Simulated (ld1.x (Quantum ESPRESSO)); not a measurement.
Scattering properties, ultrasoft potential for Fr

| Quantity | Value |
| --- | --- |
| Element | Fr |
| Generator | ld1.x (Quantum ESPRESSO) 7.5 |
| Type | ultrasoft |
| Functional | PBEsol |
| Relativity | scalar-relativistic |
| Frozen core | [Xe] 4f14 5d10 |
| Valence charge | 9 |
| Reference configuration | 6s2 6p6 6d0 7s0 7p0 (charge +1) |
| Partial waves | 6s (bound): rcut 2.25, rcutus 2.45 bohr; 7s (bound, empty): rcut 2.25, rcutus 2.45 bohr; 6p (bound): rcut 2.85, rcutus 3.15 bohr; 7p (bound, empty): rcut 2.85, rcutus 3.15 bohr; 6d (bound, empty): rcut 3.45, rcutus 4.70 bohr; 6d channel at 0.2 Ry: rcut 3.45, rcutus 4.70 bohr |
| Local potential | all-electron potential smoothed inside 3.25 bohr (lloc = -1) |
| Core correction | a·sin(br)/r model core, default radius (core density twice the valence density) |
| Augmentation charge | built from norm-conserving waves at rcut, not smoothed further |

The phase is arctan(r·u′/u) with u = r·R(r), unwrapped; energies in Ry, scanned from -4 to 5 Ry. A pole is an energy at which the radial function vanishes at the test radius. The pseudo phase is shifted by a multiple of π to meet the all-electron one at the reference energy, and phase errors are pseudo minus all-electron; the curves can meet again beyond the range given. Levels narrower than the energy grid can be missing from the lists of poles.

Task: For each channel, where are the poles, and over which energies does the pseudopotential scatter like the atom?

Result:

```
channel  radius (bohr)  reference energy (Ry)  poles, all-electron       poles, pseudo  unbroken range about the reference energy with phases within 0.05 rad  phase error 1 Ry above the reference energy (rad)
      s           5.09                  -0.43           0.00, 2.39          0.22, 2.85                                       not even at the reference energy                                             +0.128
      p           5.09                  -0.24    -1.26, 0.62, 3.23   -1.20, 0.79, 4.40                                       not even at the reference energy                                             +0.046
      d           5.09                  -0.29    -0.08, 1.72, 4.59  -2.10, -0.03, 1.65                                       not even at the reference energy                                             +0.274
```

A Bessel basis up to 400 Ry misses an occupied level by 0.64 Ry, so cutoffs and ghosts were not judged. Its overlap operator is not positive definite in a basis up to 400 Ry (lowest eigenvalue p -0.0020, d -0.55), so the file is unfit for use: the generalised eigenproblem breaks down once the basis is large enough, and its test numbers describe a broken file. The potential misses its own reference levels by up to 0.9 eV.

Phases in the p channel:

```csv
E (Ry),all-electron,pseudo
-4.00,1.466,1.466
-3.52,1.458,1.458
-3.04,1.448,1.448
-2.56,1.434,1.434
-2.08,1.414,1.414
-1.60,1.375,1.378
-1.12,-1.766,-1.734
-0.64,-1.922,-1.894
-0.16,-3.208,-2.686
0.32,-4.593,-4.513
0.80,-4.761,-4.715
1.28,-4.911,-4.823
1.76,-6.026,-5.014
2.24,-7.650,-6.735
2.72,-7.790,-7.635
3.20,-7.850,-7.758
3.68,-7.898,-7.809
4.16,-7.963,-7.841
4.64,-8.157,-7.866
```

Timing: the calculation behind this took 3.7 s of wall time on one thread (processor not recorded).
